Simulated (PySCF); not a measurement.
Ga2(mu-NH2)2(Cl)4 (Cl4Ga2H4N2), SMILES [Cl][Ga]([Cl])[NH2].[Cl][Ga]([NH2])[Cl] (of the two monomers; the molecule is their bridged dimer), neutral, multiplicity 1. Atoms are numbered in the order given.

```xyz
12

Ga     0.0000     0.0000     1.4487
Ga     0.0000     0.0000    -1.4487
N      1.3794     0.0000     0.0000
H      1.9841     0.8248     0.0000
H      1.9841    -0.8248     0.0000
Cl     0.0000    -1.8908     2.5003
Cl     0.0000     1.8908     2.5003
N     -1.3794     0.0000     0.0000
H     -1.9841     0.8248     0.0000
H     -1.9841    -0.8248     0.0000
Cl     0.0000    -1.8908    -2.5003
Cl     0.0000     1.8908    -2.5003
```
Charge 0, spin multiplicity 1.

Geometry: B3LYP-D3(BJ)/def2-SVP. The isomer is the one that the SMILES or the coordinates give; other isomers of the formula were not compared. One conformer was computed; it need not be the lowest.

Two levels are set side by side: PBE/pcSseg-1 (PySCF) and PBE0/pcSseg-1 (PySCF). GIAO shifts against HCl (³⁵Cl), NH3 (¹⁵N), TMS (¹H) at the same level; non-relativistic, no solvent, atoms listed together averaged. Without spin–orbit terms, shifts of atoms bonded to Cl or Br come out too high at both levels. Differences are taken from unrounded values.

```json
[
 {"quantity": "δ(¹⁵N) of N3, N8 (ppm)", "PBE0": "61.9", "PBE": "74.4", "PBE minus PBE0": "12.5"},
 {"quantity": "δ(¹H) of H4, H5, H9, H10 (ppm)", "PBE0": "2.12", "PBE": "2.17", "PBE minus PBE0": "0.05"},
 {"quantity": "δ(³⁵Cl) of Cl6, Cl7, Cl11, Cl12 (ppm)", "PBE0": "-6.2", "PBE": "28.3", "PBE minus PBE0": "34.5"}
]
```

Rough cost on one machine, each run with all the roots and properties that it gave: PBE0 against PBE within a factor of 2.
